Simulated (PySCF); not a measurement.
Precursor series W NH2-CH3. Isolated molecules, 0 K electronic values unless said otherwise. One relaxed conformer stands for each flexible species; it need not be the lowest.

Method: TPSSh-D3(BJ)/def2-TZVP // r2SCAN-D4/def2-SVP in PySCF 2.14.0. All candidates: neutral, multiplicity 1. 

```yaml
HOMO: -5.58 eV
HOMO–LUMO gap: 3.81 eV
LUMO: -1.78 eV
```

### Question
Which member has these values?
A) [W(NH2)6]
B) [W(NH2)2(CH3)4]
C) [W(NH2)5(CH3)]
D) [W(CH3)6]

### Answer
C, [W(NH2)5(CH3)]. The others give [W(CH3)6]: -6.36 eV, 3.87 eV, -2.49 eV; [W(NH2)6]: -5.65 eV, 4.23 eV, -1.41 eV; [W(NH2)2(CH3)4]: -6.13 eV, 4.02 eV, -2.12 eV
